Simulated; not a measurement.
`[CH3][SnH]([F])[SiH3]`. The species carries charge 0 and has multiplicity 1. Correlated methods include outer-core shells of Sn, which these sets cover unevenly. Sn: def2 effective core potential.

```xyz
11

C    -0.9177   -1.5208    0.9084
Sn   -0.4265   -0.2048   -0.6946
F     0.5974   -1.3268   -1.9001
Si    1.1612    1.7362   -0.1450
H    -1.5537   -1.0131    1.6347
H    -1.4485   -2.3843    0.5073
H    -0.0049   -1.8548    1.4005
H    -1.8028    0.2249   -1.6188
H     0.4727    2.6898    0.7659
H     2.3735    1.2093    0.5324
H     1.5494    2.4445   -1.3908
```

Give the diagnostics of a CCSD(T)/def2-TZVPP run (frozen core, the Gaussian-basis code of the program). (Best estimate.)

Computed: T1 = 0.0129, largest single amplitude 0.019, largest double 0.021, (T) share of the correlation energy 3.0 %, 9 CCSD cycles. The RHF solution is stable towards an unrestricted one. T1 lies under the customary mark of 0.02 for closed shells.
